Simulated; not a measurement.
Reactions of `C[O][Ga]([Br])[O][SiH3]`.

Isolated molecules relaxed with PBE0-D4/def2-TZVP; ΔE leaves out vibrations. CBS: MP2 limit from def2 TZ/QZ plus the TZ coupled-cluster correction, frozen cores. This one scheme is used for every species. def2 core potentials past Kr. For Br, Ga, Sn outer-core shells are correlated without core-valence functions, which leaves a few kJ/mol of doubt a bond. Scalar relativity is left out up to krypton. Each species was taken in one conformer, which may not be the lowest. Close contacts that the SMILES don't draw, and that count in the energies: O···B 1.68 Å in `BCO`.

Q: Order these by ΔE at CCSD(T)/CBS, lowest first. (Best estimate.)
A. `C[O][Ga]([Br])[O][SiH3]` + `[NH2][SnH3]` → `[SiH3][NH][SnH3]` + `C[O][Ga]([OH])[Br]`
B. `C[O][Ga]([Br])[O][SiH3]` + `BN(C)[SiH3]` → `CN([SiH3])B[SiH3]` + `C[O][Ga]([OH])[Br]`
C. `C[O][Ga]([Br])[O][SiH3]` + `C[SiH](F)Br` → `[SiH3][O][Ga]([Br])[Br]` + `CO[SiH](C)F`
D. `C[O][Ga]([Br])[O][SiH3]` + `BCO` → `C[O][Ga]([OH])[Br]` + `BCO[SiH3]`
E. `C[O][Ga]([Br])[O][SiH3]` + `[AlH2][NH][SiH3]` → `[AlH2][NH][SiH2][SiH3]` + `C[O][Ga]([OH])[Br]`
F. `C[O][Ga]([Br])[O][SiH3]` + `C#CC` → `[SiH3][O][GaH][Br]` + `CC#COC`
G. `C[O][Ga]([Br])[O][SiH3]` + `C[NH][AlH2]` → `C[N](C)[AlH2]` + `[OH][Ga]([Br])[O][SiH3]`
H. `C[O][Ga]([Br])[O][SiH3]` + `C=C[Si](N)(O)Cl` → `C=C[Si](N)(Cl)O[SiH3]` + `C[O][Ga]([OH])[Br]`

A: C (-19.7 kcal/mol), G (-7.8 kcal/mol), H (-2.3 kcal/mol), D (+3.2 kcal/mol), A (+9.3 kcal/mol), E (+24.1 kcal/mol), B (+28.3 kcal/mol), F (+33.4 kcal/mol).

Largest T1 diagnostic: 0.013, for `CN([SiH3])B[SiH3]`.

Wall times of runs on species here (7 to 15 atoms): PBE0-D4/def2-TZVP relaxation (21 runs), 4.9 s to 2.7 min each on 2 to 4 threads, plus one NVIDIA H100 GPU for 6 of the runs; PBE0-D4/def2-TZVP vibrational analysis (15 runs), 21 s to 9.2 min each on 2 to 4 threads, plus one NVIDIA H100 GPU for 3 of the runs. They ran on various AMD EPYC, Arm Neoverse and Intel Xeon processors (where recorded). Some hosts and some GPUs were shared, and the program was a development build.
